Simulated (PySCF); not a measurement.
Excitations are Tamm–Dancoff values on a coarser integration grid. The basis has no diffuse functions, so Rydberg states are missing or too high.

**H₃OSi (charge 1, multiplicity 1)**

The numbers are results of r2SCAN-D4/def2-TZVP (PySCF), not measurements. In this run the bonds changed from the drawn structure [O+][SiH3].

```json
{
  "HOMO": "-15.59 eV",
  "LUMO": "-9.50 eV",
  "HOMO–LUMO gap": "6.09 eV",
  "S1 excitation (TDA)": "6.16 eV",
  "S1 oscillator strength": "0.000",
  "brightest of the four lowest singlets (TDA)": "7.76 eV",
  "T1 excitation (TDA)": "5.51 eV",
  "S1–T1 gap (TDA)": "0.65 eV",
  "vertical ionisation energy (Delta-SCF)": "19.30 eV",
  "total_energy": "-366.2092 Ha",
  "cost": "about 2.2 core-minutes (a rough figure)"
}
```

Bonded distances (Å): O1–Si2 1.569, O1–H5 0.968, Si2–H3 1.464, Si2–H4 1.470. Bond angles (°): Si2–O1–H5 129.4, O1–Si2–H3 113.7, O1–Si2–H4 121.0, H3–Si2–H4 125.3.
Charge +1, spin multiplicity 1.
